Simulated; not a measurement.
GaMe2Cl (C2H6ClGa), relaxed as a singlet with RKS PBE-D4/def2-SVP, starting from the GFN2-xTB geometry. Force threshold 0.02 eV/Å.

Start:

```xyz
10

Ga   -0.508    0.208    0.224
C     1.118    0.326    1.460
H     1.880    0.990    1.044
H     1.575   -0.655    1.607
H     0.807    0.718    2.432
C    -0.620   -0.528   -1.681
H    -0.435   -1.605   -1.695
H     0.116   -0.055   -2.334
H    -1.620   -0.341   -2.082
Cl   -2.313    0.942    1.024
```

```csv
step,energy (eV),largest force component (eV/Å),SCF passes
1,-67045.9833,1.843,26
2,-67046.1224,0.485,28
3,-67046.1230,0.277,27
4,-67046.1347,0.057,28
5,-67046.1352,0.027,29
6,-67046.1353,0.006,28
7,-67046.1354,0.019,27
8 (rejected),-67046.1269,0.384,26
9,-67046.1355,0.019,29
10 (rejected),-67046.1354,0.111,26
11,-67046.1359,0.011,27
```

Force components are those of the run's own axes.

End:

```csv
atom,x (Å),y (Å),z (Å)
Ga1,-0.460,0.188,0.204
C2,1.088,0.325,1.415
H3,1.810,1.066,1.013
H4,1.613,-0.649,1.487
H5,0.769,0.647,2.424
C6,-0.602,-0.516,-1.631
H7,-0.515,-1.622,-1.608
H8,0.219,-0.127,-2.267
H9,-1.577,-0.247,-2.079
Cl10,-2.344,0.936,1.041
```

By distances, no bond broke or formed. The bond that changes most is Ga1–Cl10, from 2.11 to 2.19 Å (atoms count from 1).

The force fell under the threshold at step 6, but the optimiser went on. No frequencies were taken in this run, so the end may be a saddle point.

Hardware: 4 threads of Arm Neoverse V2 on a shared host. Wall time 12 s.
